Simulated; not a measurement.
A geometry optimisation was started from the structure below. PbH3, start shape: pyramidal, angles summing to 284°.

```xyz
4

Pb     0.0000     0.0000     0.6801
H      1.4512     0.0000    -0.2267
H     -0.7256     1.2568    -0.2267
H     -0.7256    -1.2568    -0.2267
```
Charge 0, spin multiplicity 2.

Level of theory: frozen-core MP2/def2-TZVP with def2 ECPs, unrestricted.

After 6 energy evaluations the energy has fallen by 9.98 kcal/mol and the intended bonds are there, in a shape that is pyramidal, angles summing to 328°. The end point (C3v): minimum.

Final distances Pb1–H2 1.753 Å, Pb1–H3 1.753 Å, Pb1–H4 1.753 Å; angles at Pb1 109, 109, 109°.

At the end point <S²> of the reference = 0.76. Spin–orbit coupling is left out, which matters for heavy atoms. Bonds are judged by distance (1.2 times the sum of covalent radii, 1.32 for bridging hydrogen, 1.5 where pieces are held stiffly; atoms across a flat four-ring of two O, N, S or halogen bridges, and doubly bridged s-block atoms, are not joined).
